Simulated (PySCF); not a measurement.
A PySCF script (with the pyscf-properties extension) for the NMR shieldings of `C[Si@@H](CC#N)C(C)(C)C`, C$_{7}$H$_{15}$NSi, on a GFN2-xTB geometry:

```python
import basis_set_exchange as bse
import numpy as np
from pyscf import gto, dft
from pyscf.prop import nmr

atoms = """
C     1.500087    1.921876   -0.332622
Si    0.651878    0.324277   -0.909617
C     1.934717   -1.110543   -0.763955
C     2.227328   -1.421803    0.595733
N     2.440432   -1.652828    1.697054
C    -0.937601   -0.065768    0.100332
C    -2.106592    0.752695   -0.453669
C    -1.287598   -1.552590   -0.003708
C    -0.746439    0.287495    1.577918
H     0.819146    2.766680   -0.362902
H     1.869102    1.827098    0.685272
H     2.347686    2.163362   -0.967309
H     0.326250    0.388796   -2.347674
H     1.554913   -2.007389   -1.253012
H     2.860940   -0.820635   -1.260103
H    -1.894377    1.818273   -0.401744
H    -3.011096    0.558604    0.121662
H    -2.303420    0.495738   -1.492126
H    -2.224344   -1.755994    0.514174
H    -0.513355   -2.164679    0.454041
H    -1.403956   -1.856444   -1.042676
H    -0.568712    1.353296    1.703235
H     0.093369   -0.255960    2.005201
H    -1.640093    0.026207    2.144050
"""
names = dict.fromkeys(["C", "Si", "N", "H"], "pcSseg-1")
basis = {el: gto.basis.parse(bse.get_basis(n, elements=[el], fmt="nwchem")) for el, n in names.items()}
mol = gto.M(atom=atoms, basis=basis, charge=0, verbose=0)
mf = dft.RKS(mol, xc="PBE0")
mf.grids.level = 2
mf.grids.alignment = dft.numint.BLKSIZE   # the property module wants whole blocks of grid points
mf.conv_tol = 1e-9
mf.kernel()

calc = nmr.RKS(mf)   # GIAO
C = mf.mo_coeff
Co = C[:, mf.mo_occ > 0]
resp = mf.gen_response(singlet=True, hermi=2)
def vind(x):   # induced exchange potential for any number of trial vectors
    d = np.einsum("pi,xij,qj->xpq", C, 2 * x.reshape(-1, C.shape[1], Co.shape[1]), Co, optimize=True)
    return np.einsum("xpq,pi,qj->xij", resp(d - d.transpose(0, 2, 1)), C, Co, optimize=True).ravel()
mo1, _ = nmr.rhf.solve_mo1(calc, with_cphf=vind)
sigma = calc.kernel(mo1)
for i, s in enumerate(sigma):   # ppm
    w = np.linalg.eigvalsh((s + s.T) / 2)
    print("%2d %-2s iso %8.1f  s11 %8.1f  s22 %8.1f  s33 %8.1f" % (i, mol.atom_pure_symbol(i), w.mean(), *w))
```

Problem. What are the results?

Solution. 
```
 0 C  iso    194.3  s11    189.2  s22    194.6  s33    199.2
 1 Si iso    357.3  s11    319.9  s22    344.6  s33    407.5
 2 C  iso    187.7  s11    181.6  s22    183.3  s33    198.2
 3 C  iso     62.8  s11    -54.6  s22    -46.5  s33    289.6
 4 N  iso    -28.2  s11   -201.6  s22   -183.6  s33    300.6
 5 C  iso    165.5  s11    164.0  s22    165.0  s33    167.3
 6 C  iso    156.6  s11    137.3  s22    145.9  s33    186.6
 7 C  iso    158.5  s11    142.3  s22    147.4  s33    185.7
 8 C  iso    158.7  s11    144.1  s22    148.1  s33    183.8
 9 H  iso     31.5  s11     26.0  s22     29.8  s33     38.7
10 H  iso     31.0  s11     26.7  s22     29.7  s33     36.7
11 H  iso     31.6  s11     26.6  s22     28.1  s33     40.1
12 H  iso     27.6  s11     24.6  s22     25.7  s33     32.4
13 H  iso     30.0  s11     26.5  s22     27.4  s33     36.2
14 H  iso     30.3  s11     25.7  s22     27.6  s33     37.6
15 H  iso     30.6  s11     25.7  s22     29.3  s33     36.8
16 H  iso     30.9  s11     27.2  s22     28.2  s33     37.2
17 H  iso     30.7  s11     26.5  s22     28.0  s33     37.5
18 H  iso     30.8  s11     27.0  s22     28.3  s33     37.1
19 H  iso     30.2  s11     25.1  s22     29.7  s33     35.8
20 H  iso     30.7  s11     26.8  s22     28.1  s33     37.1
21 H  iso     30.7  s11     26.3  s22     29.6  s33     36.3
22 H  iso     29.6  s11     24.4  s22     28.9  s33     35.6
23 H  iso     30.9  s11     27.3  s22     28.3  s33     37.2
```

These numbers come from an equivalent density-fitted implementation of the same equations, which agrees with the script to about 0.01 ppm for H and up to a few tenths of a ppm for heavy atoms, so last digits may differ.

Problem. Turn these shieldings into chemical shifts. Chemical shifts δ = σref − σ; TMS for ¹³C (σref 186.93) and ²⁹Si (σref 349.16) and ¹H (σref 31.72); NH3 for ¹⁵N (σref 267.73), all at this level.

Solution. Averaging equivalent atoms: C 3: 124.1; C 6/7/8: 29.0; C 5: 21.5; C 2: -0.8; C 0: -7.4; Si 1: -8.2; N 4: 295.9; H 12: 4.15; H 13: 1.67; H 14: 1.42; H 15/16/17/18/19/20/21/22/23: 1.15; H 9/10/11: 0.34 ppm. Experimental scales use liquid or dissolved standards, which lie at an offset from isolated NH3 (liquid NH3: subtract about 20 ppm). Unscaled 15N shifts of sp2 nitrogen come out 20 to 40 ppm too high even then.

Size and cost of the density-fitted run: 235 basis functions, 110 s wall time on 1 thread of an Arm Neoverse N1, shared host; peak memory 1.1 GiB.
